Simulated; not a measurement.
Mulliken charges of `B1N=C=C[Se]1` from PBE/def2-TZVPP (PBE0-D4/def2-TZVP geometry).

```
atom   x (Å)   y (Å)   z (Å)  charge (e)
  B1  -0.815   0.785   0.596      -0.073
  N2  -1.095  -0.629   0.665      -0.129
  C3  -0.108  -0.959  -0.007       0.157
  C4   0.977  -0.754  -0.700      -0.227
 Se5   0.850   1.166  -0.462       0.101
  H6  -1.463   1.648   1.089       0.037
  H7   1.714  -1.325  -1.227       0.135
```

Q: By hand: the dipole of these point charges (1 e Å = 4.8032 D).

A: Σ q r = (0.225, 0.044, -0.144) e Å, of length 0.271 e Å = 1.30 D.

Q: How does the dipole of the full density compare? (Best estimate.)

A: The calculation gave: (0.325, -0.117, -0.222) e Å, 1.97 D; the point charges give 0.66 times that, at 26° from its direction.

Point charges leave out the atoms' own dipoles, such as those of lone pairs, and Mulliken's split depends on the basis, so the two needn't agree.

Wall-clock times of runs on this molecule (7 atoms): PBE0-D4/def2-TZVPP single point, 4.2 s; PBE0-D4/def2-TZVP relaxation, 41 s; PBE0-D4/def2-TZVP vibrational analysis, 2.8 min. They ran on 2 threads of Arm Neoverse V2. The hosts were shared, and the program was a development build.
